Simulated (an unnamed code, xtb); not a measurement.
Molecule: SbH2, charge 0, multiplicity 2. SMILES: [SbH2]

Atoms: Sb1, H2, H3. Bonds: Sb1-H2, Sb1-H3.

Optimised bond lengths (Å) and angles (degrees) at several levels: GFN-FF with xtb; GFN1-xTB with xtb; GFN2-xTB with xtb; HF/def2-TZVP with the unnamed code; PBE/def2-TZVP with the unnamed code; B3LYP-D3(BJ)/def2-TZVP with the unnamed code; PBE0/def2-TZVP with the unnamed code.

```tsv
coordinate	GFN-FF	GFN1-xTB	GFN2-xTB	HF/def2-TZVP	PBE/def2-TZVP	B3LYP-D3(BJ)/def2-TZVP	PBE0/def2-TZVP
Sb1-H2	1.668	1.704	…	1.700	1.729	1.718	1.711
H2-Sb1-H3	120.0	87.8	…	92.3	89.7	90.3	90.3
```

Question: Some entries are withheld; supply them.

Answer: 
- Sb1-H2, GFN2-xTB: 1.718
- H2-Sb1-H3, GFN2-xTB: 87.3
